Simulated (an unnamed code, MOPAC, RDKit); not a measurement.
Positional isomers: quinoline boryl. All species are isolated molecules in the gas phase. One relaxed conformer stands for each flexible species; it need not be the lowest. Strings in code marks are SMILES.

Quantity: electronic energy of isomers of C9H8BN relative to `Bc1cnc2ccccc2c1`, in eV. The restricted reference of `Bc1ccc2ccccc2n1`, `Bc1ccc2cccnc2c1`, `Bc1ccc2ncccc2c1`, `Bc1cccc2ncccc12`, `Bc1ccnc2ccccc12` and `Bc1cnc2ccccc2c1` is unstable towards unrestricted orbitals. Semi-empirical values (MOPAC) are differences of heats of formation. Force-field values (RDKit) are differences of steric energies, which aren't made for comparing isomers with other bonds.

Level 1: frozen-core MP2/cc-pVDZ // B3LYP-D3(BJ)/def2-SVP (unnamed code)
Level 2: PM3 // B3LYP-D3(BJ)/def2-SVP (MOPAC)
Level 3: PM7 // B3LYP-D3(BJ)/def2-SVP (MOPAC)
Level 4: UFF, relaxed from the DFT geometry (RDKit)

| species | level 1 | level 2 | level 3 | level 4 |
|---|---|---|---|---|
| `Bc1ccc2ccccc2n1` | 0.166 | 0.159 | 0.182 | -0.025 |
| `Bc1ccc2cccnc2c1` | 0.013 | 0.045 | 0.055 | 0.001 |
| `Bc1ccc2ncccc2c1` | 0.019 | 0.033 | 0.042 | 0.001 |
| `Bc1cccc2ncccc12` | 0.008 | 0.099 | 0.073 | 0.184 |
| `Bc1ccnc2ccccc12` | 0.106 | 0.155 | 0.104 | 0.182 |
